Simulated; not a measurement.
Values are calculated unless marked as measured or tabulated.
Species: neutral einsteinium. Configuration: [Rn] 5f11 7s2 (the NIST ground configuration). Code: a radial shooting solver on a logarithmic mesh with Libxc functionals. Model: Dirac Kohn-Sham, relativistic LDA (MacDonald-Vosko exchange, VWN5 correlation), spin-unpolarised, spherical densities, finite nucleus; open shells are shared between the two j in proportion to 2j + 1; Fermi nuclear charge, rms radius 5.85 fm.

Unscreened Slater integrals over Kohn-Sham orbitals (hartree). Large and small components are both included. Empty in this configuration: 7p1/2.

\begin{tabular}{lr}
integral & value \\ \hline
F0(5f7/2,5f7/2) & 0.77737 \\
F2(5f7/2,5f7/2) & 0.37652 \\
F4(5f7/2,5f7/2) & 0.24346 \\
F6(5f7/2,5f7/2) & 0.17800 \\
F0(5f7/2,7s1/2) & 0.29921 \\
G3(5f7/2,7s1/2) & 0.016205 \\
F0(5f7/2,5f5/2) & 0.79282 \\
F2(5f7/2,5f5/2) & 0.38505 \\
F4(5f7/2,5f5/2) & 0.24931 \\
G2(5f7/2,5f5/2) & 0.38441 \\
G4(5f7/2,5f5/2) & 0.24899 \\
G6(5f7/2,5f5/2) & 0.18218 \\
F0(5f7/2,6p3/2) & 0.59635 \\
F2(5f7/2,6p3/2) & 0.25174 \\
G2(5f7/2,6p3/2) & 0.16232 \\
G4(5f7/2,6p3/2) & 0.11866 \\
F0(5f7/2,7p1/2) & 0.22321 \\
G4(5f7/2,7p1/2) & 0.0066833 \\
F0(7s1/2,7s1/2) & 0.23407 \\
F0(7s1/2,5f5/2) & 0.30019 \\
G3(7s1/2,5f5/2) & 0.014555 \\
F0(7s1/2,6p3/2) & 0.29016 \\
G1(7s1/2,6p3/2) & 0.034692 \\
F0(7s1/2,7p1/2) & 0.19420 \\
G1(7s1/2,7p1/2) & 0.11747 \\
F0(5f5/2,5f5/2) & 0.80903 \\
F2(5f5/2,5f5/2) & 0.39443 \\
F4(5f5/2,5f5/2) & 0.25583 \\
F0(5f5/2,6p3/2) & 0.60311 \\
F2(5f5/2,6p3/2) & 0.24968 \\
G2(5f5/2,6p3/2) & 0.15459 \\
G4(5f5/2,6p3/2) & 0.11404 \\
F0(5f5/2,7p1/2) & 0.22364 \\
G2(5f5/2,7p1/2) & 0.0070127 \\
F0(6p3/2,6p3/2) & 0.52284 \\
F2(6p3/2,6p3/2) & 0.28329 \\
F0(6p3/2,7p1/2) & 0.21906 \\
G2(6p3/2,7p1/2) & 0.010502 \\
F0(7p1/2,7p1/2) & 0.17073 \\
\end{tabular}

Run time: the calculation behind this took 0.21 s on one thread (processor not recorded).
